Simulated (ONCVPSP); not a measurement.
## dysprosium: ONCV pseudisation with LDA (Perdew-Wang 92), scalar-relativistic reference atom.

* Element: dysprosium (Dy)
* Generator: ONCVPSP 4.0.1
* Type: optimised norm-conserving Vanderbilt (ONCV)
* Functional: LDA (Perdew-Wang 92)
* Relativity: scalar-relativistic
* Frozen core: [Kr] 4d10 5s2
* Valence charge: 18
* Reference configuration: 4f10 5p6 5d0.5 6s1.5
* Partial waves: 6s: rc 3.45 bohr, ncon 4, nbas 8, qcut 1.8 1/bohr, 2 projectors, debl 3.8 Ha; 5p: rc 2.35 bohr, ncon 4, nbas 9, qcut 4.6 1/bohr, 1 projector; 5d: rc 3.45 bohr, ncon 4, nbas 8, qcut 4.5 1/bohr, 2 projectors, debl 3.6 Ha; 4f: rc 1.35 bohr, ncon 4, nbas 9, qcut 14.5 1/bohr, 3 projectors, debl 2.3 Ha
* Local potential: polynomial inside 0.90 bohr (lpopt 5, dvloc0 0 Ha)
* Core correction: none

**Question.** Does the generator finish with these settings?

**Answer.** No. ONCVPSP 4.0.1 stopped with "sratom123: lschfb convergence ERROR n,l,iter= 4 3 4": the all-electron bound-state solver failed for one shell.

Run time: the ONCVPSP run behind this lasted 0.07 s of wall time on one thread (processor not recorded).
